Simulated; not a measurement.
Computed with an electronic-structure code on PBE0-D4/def2-TZVP structures; ΔE is electronic, products minus reactants. CCSD(T)/CBS is the MP2 limit (def2-TZVPP, def2-QZVPP) plus CCSD(T) − MP2 in def2-TZVPP, frozen cores. This one scheme is used for every species. DFT in def2-TZVPP. Each species was taken in one conformer, which may not be the lowest.

Consider the ligand exchange at the Al–C bond: `[BH2][AlH][CH2][SiH3]` + `CN[SiH3]` → `[BH2][AlH][N](C)[SiH3]` + `C[SiH3]`.

`[BH2][AlH][CH2][SiH3]`:

Z-matrix (Å, degrees):
```
C
Al 1 1.959
Si 1 1.865 2 113.2
H 1 1.096 2 110.5 3 -120.9
H 1 1.096 2 109.1 3 120.4
B 2 2.119 1 121.6 3 87.8
H 2 1.596 1 117.6 3 -91.0
H 3 1.490 1 110.5 2 56.0
H 3 1.489 1 112.9 2 176.8
H 3 1.490 1 110.2 2 -62.5
H 6 1.201 2 122.8 1 -88.7
H 6 1.201 2 123.1 1 91.6
```

`CN[SiH3]`:

Cartesian coordinates in Å:
```
C 0.066 -0.485 1.309
N -0.579 0.217 0.220
Si 0.102 0.331 -1.351
H -0.670 -0.825 2.043
H 0.567 -1.377 0.923
H 0.821 0.114 1.836
H -1.184 0.963 0.522
H 0.379 -1.043 -1.850
H 1.390 1.086 -1.436
H -0.892 1.019 -2.216
```

`[BH2][AlH][N](C)[SiH3]`:

```xyz
14

B    -1.719    1.679    1.607
Al   -1.258    0.731   -0.240
N     0.231   -0.262   -0.326
C     1.093   -0.399    0.845
Si    0.763   -1.113   -1.732
H    -1.343    2.784    1.886
H    -2.393    1.161    2.455
H    -2.136    0.830   -1.561
H     1.184   -1.444    1.166
H     2.105   -0.024    0.654
H     0.698    0.165    1.697
H     0.873   -2.577   -1.463
H    -0.212   -0.880   -2.827
H     2.116   -0.651   -2.160
```

`C[SiH3]`:

Z-matrix (Å, degrees):
```
C
Si 1 1.871
H 1 1.092 2 110.8
H 1 1.092 2 110.8 3 -120.0
H 1 1.092 2 110.8 3 120.0
H 2 1.488 1 110.7 3 -179.9
H 2 1.488 1 110.7 3 -59.9
H 2 1.488 1 110.7 3 60.1
```

Is it downhill or uphill in electronic energy at CCSD(T)/CBS, and by how much? (An estimate is asked.)

Computed: Downhill: ΔE = -21.9 kcal/mol.

What do these levels give: ωB97X-V, ωB97M-V, B2PLYP, HF/def2-TZVPP, MP2/def2-TZVPP, CCSD/CBS(def2)? (Estimate.)

The calculation gave: ωB97X-V -21.4, ωB97M-V -21.4, B2PLYP -22.0, HF/def2-TZVPP -21.2, MP2/def2-TZVPP -22.9, CCSD/CBS(def2) -21.6 kcal/mol.

Largest T1 diagnostic among the species: 0.012.

The D4 term adds −1.1 kcal/mol with B3LYP and −0.6 kcal/mol with PBE0; it sums over pairs of atoms, weighted by their polarisabilities, and B3LYP, whose exchange is more repulsive, gets the larger term. In def2-TZVPP, CCSD(T) changes the Hartree–Fock value by −1.3 kcal/mol (the triples alone add −0.3 kcal/mol) and MP2 changes it by −1.8 kcal/mol.

B3LYP here is the variant with VWN-RPA as its local correlation; programs differ in this.

Wall-clock times of runs on species here (8 to 14 atoms): PBE0-D4/def2-TZVPP single point (4 runs), 0.7 to 5.5 s each; wB97X-V/def2-TZVPP single point (4 runs), 2.1 to 12 s each; wB97M-V/def2-TZVPP single point (4 runs), 2.7 to 18 s each; PBE0-D4/def2-TZVP relaxation (4 runs), 2.9 to 39 s each; PBE0-D4/def2-TZVP vibrational analysis (3 runs), 18 s to 3.5 min each; CCSD(T)/def2-TZVPP single point (4 runs), 3.9 s to 15 min each. They ran on 2 to 4 threads of Arm Neoverse V2 (where recorded). Some hosts were shared, and the program was a development build.
